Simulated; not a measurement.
A set of 12 reactions (hydrolysis), with CCSD(T)/CBS values in kJ/mol:

| reaction | ΔE |
| --- | --- |
| `C[S][Zr]([F])([F])[F]` + H₂O → `[OH][Zr]([F])([F])[F]` + CH₃SH | -43.8 |
| `[CH3][Al]([NH2])[SiH3]` + H₂O → `[CH3][Al]([OH])[SiH3]` + NH₃ | -41.7 |
| `O=[CH][AlH][C]#C[SeH]` + H₂O → `O=[CH][AlH][OH]` + `C#C[SeH]` | -70.4 |
| `[SiH3]COCS` + H₂O → `OCOC[SiH3]` + H₂S | 20.2 |
| `[F][Ti]([Cl])([Cl])[SeH]` + H₂O → `[OH][Ti]([F])([Cl])[Cl]` + H₂Se | -19.6 |
| `CC(C)=C[SiH3]` + H₂O → `CC(C)=CO` + SiH₄ | 71.6 |
| `CO[Si](O)(F)Cl` + H₂O → `O[Si](O)(F)Cl` + CH₃OH | 4.8 |
| `[CH3][SnH]([CH3])[NH2]` + H₂O → `[CH3][SnH]([NH2])[OH]` + CH₄ | -50.9 |
| `C[O][W](=[O])(=[S])[Cl]` + H₂O → `C[O][W](=[O])([OH])=[S]` + HCl | 34.7 |
| `N[Si]1([SiH3])CC1` + H₂O → `O[Si]1([SiH3])CC1` + NH₃ | -38.3 |
| `N[CH2][Al]([OH])[GaH2]` + H₂O → `N[CH2][Al]([OH])[OH]` + `[GaH3]` | -116.6 |
| `C[O][Ti]([F])([F])[F]` + H₂O → `C[O][Ti]([OH])([F])[F]` + H–F | 40.8 |

Program: an electronic-structure code. Geometries: PBE0-D4/def2-TZVP. ΔE: electronic, gas phase. CBS: MP2 limit from def2 TZ/QZ plus the TZ coupled-cluster correction, frozen cores. This one scheme is used for every species. Functionals use def2-TZVPP. B3LYP here is the variant with VWN-RPA as its local correlation; programs differ in this. Elements past krypton have def2 core potentials. For Ga, Se, Sn, Ti, W, Zr outer-core shells are correlated without core-valence functions, which leaves a few kJ/mol of doubt a bond. Scalar relativity is left out up to krypton. Each species was taken in one conformer, which may not be the lowest. Close contacts that the SMILES don't draw, and that count in the energies: H···Zr 2.64 Å in `C[S][Zr]([F])([F])[F]`.

Q: Give the mean, mean absolute and largest difference (level minus CCSD(T)/CBS, kJ/mol) for: PBE-D4, r2SCAN-D4, ωB97X-V, ωB97M-V, PBE, PBE0, B3LYP, MP2/def2-TZVPP, CCSD/def2-TZVPP, HF/def2-QZVPP, MP2/def2-QZVPP, SCS-MP2/def2-QZVPP, MP2/CBS(def2), CCSD/CBS(def2). (Estimate.)

A: the program gave:
| level | mean | mean absolute | largest |
| --- | --- | --- | --- |
| PBE-D4 | 0.5 | 6.0 | 18.5 |
| r2SCAN-D4 | -4.0 | 6.1 | -12.0 |
| ωB97X-V | -7.9 | 9.5 | -23.2 |
| ωB97M-V | -5.9 | 7.2 | -17.3 |
| PBE | -2.2 | 7.2 | -19.4 |
| PBE0 | -2.6 | 5.6 | -14.9 |
| B3LYP | -9.0 | 10.6 | -20.8 |
| MP2/def2-TZVPP | 1.0 | 3.7 | 13.3 |
| CCSD/def2-TZVPP | -5.4 | 6.0 | -17.2 |
| HF/def2-QZVPP | -14.9 | 16.7 | -35.9 |
| MP2/def2-QZVPP | 2.6 | 4.6 | 16.0 |
| SCS-MP2/def2-QZVPP | -1.8 | 3.8 | -12.8 |
| MP2/CBS(def2) | 3.7 | 5.4 | 17.5 |
| CCSD/CBS(def2) | -2.7 | 2.8 | -10.4 |

The largest T1 diagnostic in the set is 0.024, for `[F][Ti]([Cl])([Cl])[SeH]` (customary mark 0.02).

CCSD(T)/CBS is a level of theory with its own doubt, and the functionals carry their triple-zeta basis error, so these figures describe this set and don't rank the functionals.

Wall times of runs on species here (2 to 15 atoms): PBE-D4/def2-TZVPP single point (36 runs), 0.2 to 4.4 s each on 2 to 4 threads, plus one NVIDIA H100 GPU for one of the runs; B97M-V/def2-TZVPP single point (30 runs), 0.45 to 19 s each on 2 to 4 threads; PBE0-D4/def2-TZVP relaxation (36 runs), 0.6 s to 3.3 min each on 2 to 4 threads, plus one NVIDIA H100 GPU for 2 of the runs; CCSD(T)/def2-TZVPP single point (36 runs), 0.25 s to 16 min each on 2 to 4 threads, plus one NVIDIA H100 GPU for 2 of the runs. They ran on various AMD EPYC, Arm Neoverse and Intel Xeon processors (where recorded). Some hosts and some GPUs were shared, so the times are rough. The program was a development build.
